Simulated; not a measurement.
Neutral radon inside a hard spherical wall (all orbitals vanish at R), configuration held at [Rn] and not refilled when levels cross. All-electron calculation, scalar-relativistic Kohn-Sham, PBEsol, spin-polarised, spherical densities, finite nucleus; Fermi nuclear charge, rms radius 5.6915 fm. Program: a radial shooting solver on a logarithmic mesh with Libxc functionals. Eigenvalues in eV for spin up, with the zero of energy where the potential of the charges vanishes at infinity; a dash marks a level that is unbound or too diffuse for the functional's potential to be trusted. A positive occupied level is held by the wall or, in an anion where self-interaction has pushed it up, behind a barrier. The pressure on the wall is -dE/dV.

R (bohr)	E (hartree)	kinetic (hartree)	e(5p)	e(5d)	e(6s)	e(6p)	e(7s, empty)	e(6d, empty)	pressure (GPa)
free	-23541.3416	26972.136	-127.74	-46.254	-21.907	-7.741	-	-	0
12	-23541.3416	26972.136	-127.74	-46.254	-21.907	-7.740	-0.498	1.526	< 0.0001
10	-23541.3415	26972.137	-127.74	-46.248	-21.902	-7.736	-0.235	1.935	0.00225
8	-23541.3403	26972.150	-127.67	-46.180	-21.842	-7.680	0.618	2.763	0.0704
6	-23541.3161	26972.338	-126.94	-45.463	-21.239	-7.084	4.052	5.103	2.48
5	-23541.2259	26972.908	-125.30	-43.871	-19.942	-5.679	9.653	8.411	16.6
3	-23538.2724	26986.347	-107.32	-26.978	-3.770	15.403	74.393	43.965	1460
2.5	-23533.2727	27006.546	-91.747	-12.442	15.233	40.660	140.50	80.911	6200
2	-23516.9358	27067.567	-59.688	19.733	68.316	108.30	294.06	168.99	34200

Time and hardware: 9 timed runs behind this took 0.26 to 0.34 s of wall time each (median 0.31 s), on one thread (processor not recorded).
